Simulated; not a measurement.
CH9SbSi2 (`C[SiH]([SiH3])[SbH2]`). The species carries charge 0 and has multiplicity 1. Correlated methods include outer-core shells of Sb, which these sets cover unevenly. Sb: def2 effective core potential.

```xyz
13

C     1.814   -0.259    0.781
Si    0.234    0.628    0.277
Si   -0.550   -0.088   -1.803
Sb   -1.577    0.247    2.077
H     2.608   -0.072    0.054
H     1.651   -1.338    0.835
H     2.159    0.084    1.759
H     0.479    2.100    0.230
H    -0.867   -1.541   -1.736
H     0.454    0.118   -2.886
H    -1.789    0.654   -2.161
H    -2.801    0.825    1.034
H    -1.818   -1.358    1.538
```

**Question.** Give the diagnostics of a CCSD(T)/def2-TZVPP run (frozen core, the Gaussian-basis code of the program). (Best estimate.)

**Answer.** The calculation gave: T1 = 0.0132, largest single amplitude 0.017, largest double 0.037, (T) share of the correlation energy 3.3 %, 9 CCSD cycles. The RHF solution is stable towards an unrestricted one. T1 lies under the customary mark of 0.02 for closed shells.
